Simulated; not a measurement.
Calculated with an electronic-structure code (gas phase, PBE0-D4/def2-TZVP geometries, no zero-point term in ΔE). CBS: MP2 limit from def2 TZ/QZ plus the TZ coupled-cluster correction, frozen cores. Functionals use def2-TZVPP. Each species was taken in one conformer, which may not be the lowest.

Consider the cleavage of the Si–Si bond: `CB(O)[SiH2][SiH3]` + `COB(O)F` → `COB(F)O[SiH3]` + `CB(O)[SiH3]`.

```
         level  ΔE (eV)
       ωB97X-V    -0.82
MP2/def2-QZVPP    -0.90
```

(1) What does CCSD(T)/CBS give? (Estimate.)

Largest T1 diagnostic among the species: 0.014.

## Answers

(1) The calculation gave: -0.83 eV. The listed levels differ from it by 0.01, -0.07 eV.

From PBE to PBE0 (25 % exact exchange), in def2-TZVPP and without D4, ΔE moves by −0.07 eV. In def2-TZVPP, CCSD(T) changes the Hartree–Fock value by +0.30 eV (the triples alone add +0.04 eV) and MP2 changes it by +0.24 eV.

CCSD(T)/CBS has its own doubt, a few kJ/mol and more with outer-core shells, so smaller differences from it don't rank the levels.

Wall-clock times of runs on species here (9 to 14 atoms): PBE0-D4/def2-TZVPP single point (4 runs), 3 to 6 s each; CCSD(T)/def2-TZVPP single point (4 runs), 2.7 to 7.2 min each. They ran on 2 to 4 threads of various Arm Neoverse and Intel Xeon processors (where recorded). Some hosts were shared, and the program was a development build.
